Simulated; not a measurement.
Reactions of `F[SiH2][O][GeH3]`.

Gas-phase electronic energies from the program, PBE0-D4/def2-TZVP geometries. CCSD(T)/CBS is the MP2 limit (def2-TZVPP, def2-QZVPP) plus CCSD(T) − MP2 in def2-TZVPP, frozen cores. This one scheme is used for every species. Double bonds are as drawn, so ΔE can hold a change between cis and trans. Open shells (•) are unrestricted, without spin–orbit coupling. For Ge outer-core shells are correlated without core-valence functions, which leaves a few kJ/mol of doubt a bond. Scalar relativity is left out up to krypton. Each species was taken in one conformer, which may not be the lowest.

Q: Order these by ΔE at CCSD(T)/CBS, lowest first. (Estimate.)
A. `F[SiH2][O][GeH3]` + `C=C/C=C\F` → `[SiH3][O][GeH3]` + `C=C/C(F)=C\F`
B. `F[SiH2][O][GeH3]` + NH₃ → `[NH2][GeH3]` + `O[SiH2]F`
C. `F[SiH2][O][GeH3]` → `[O][GeH3]`• + `F[SiH2]`•
D. `F[SiH2][O][GeH3]` + `CN[SiH3]` → `C[N]([SiH3])[GeH3]` + `O[SiH2]F`

A: D (+0.27 eV), B (+0.44 eV), A (+2.62 eV), C (+6.16 eV).

Largest T1 diagnostic: 0.015, for `[O][GeH3]`•.

Wall-clock times of runs on species here: PBE0-D4/def2-TZVP vibrational analysis (10 runs), 7.5 s to 9.5 min each. They ran on 2 to 4 threads of various AMD EPYC, Arm Neoverse and Intel Xeon processors (where recorded). Some shared hosts; development build.
